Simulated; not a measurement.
Values are calculated unless marked as measured or tabulated.
All-electron atom: Cs in [Kr] 4d10 5s1.5 5p6 6s1 5d0.5 (fractional occupations, a model configuration).

Level of theory: Dirac Kohn-Sham, PBE, spin-unpolarised, spherical densities, finite nucleus; open shells fill j = l - 1/2 first; Fermi nuclear charge, rms radius 4.8041 fm (a radial shooting solver on a logarithmic mesh with Libxc functionals).

Energy parts (eV):
| part | energy |
|---|---|
| total | -211962.61 |
| kinetic | 225704.37 |
| electron-nucleus | -515278.73 |
| Hartree | 82851.21 |
| exchange-correlation | -5239.46 |

Orbitals (lengths in bohr, moments of r in powers of bohr):
| orbital | occ. | eigenvalue (eV) | <r^4> | small-component weight |
|---|---|---|---|---|
| 1s1/2 | 2 | -35771.30 | 2.246e-06 | 4.12e-02 |
| 2s1/2 | 2 | -5611.377 | 0.0003769 | 8.86e-03 |
| 2p1/2 | 2 | -5279.310 | 0.0002392 | 8.90e-03 |
| 2p3/2 | 4 | -4927.042 | 0.0002913 | 8.41e-03 |
| 3s1/2 | 2 | -1168.753 | 0.01584 | 2.66e-03 |
| 3p1/2 | 2 | -1030.013 | 0.01496 | 2.60e-03 |
| 3p3/2 | 4 | -962.5038 | 0.01739 | 2.47e-03 |
| 3d3/2 | 4 | -718.6985 | 0.01380 | 2.35e-03 |
| 3d5/2 | 6 | -704.3669 | 0.01447 | 2.31e-03 |
| 4s1/2 | 2 | -222.6912 | 0.4343 | 7.88e-04 |
| 4p1/2 | 2 | -172.8932 | 0.5265 | 7.25e-04 |
| 4p3/2 | 4 | -159.1184 | 0.6113 | 6.83e-04 |
| 4d3/2 | 4 | -78.1268 | 1.070 | 5.42e-04 |
| 4d5/2 | 6 | -75.8379 | 1.125 | 5.31e-04 |
| 5s1/2 | 1.5 | -28.6098 | 16.85 | 1.57e-04 |
| 5p1/2 | 2 | -16.3314 | 31.97 | 1.18e-04 |
| 5p3/2 | 4 | -14.6272 | 38.58 | 1.08e-04 |
| 5d3/2 | 0.5 | -0.9716 | 1637 | 2.57e-05 |
| 5d5/2 | 0 | -0.9041 | 1856 | 2.42e-05 |
| 6s1/2 | 1 | -2.4851 | 1668 | 1.58e-05 |
| 6p1/2 | 0 | -0.9820 | 6096 | 7.87e-06 |
| 6p3/2 | 0 | -0.8945 | 7143 | 7.29e-06 |

The highest occupied level is 5d3/2 at -0.972 eV. The configuration is held as typed, so some empty levels lie below it. The density falls to 0.001 e/bohr^3 at r = 5.06 bohr. Summed over all electrons, <r^2> = 94.13 bohr^2, which gives a Langevin (diamagnetic) susceptibility term of -74.6 x 10^-6 cm^3/mol. The electron density at the nucleus is 2.962e+05 e/bohr^3.

The calculation behind this took 0.16 s of wall time on one thread (processor not recorded).
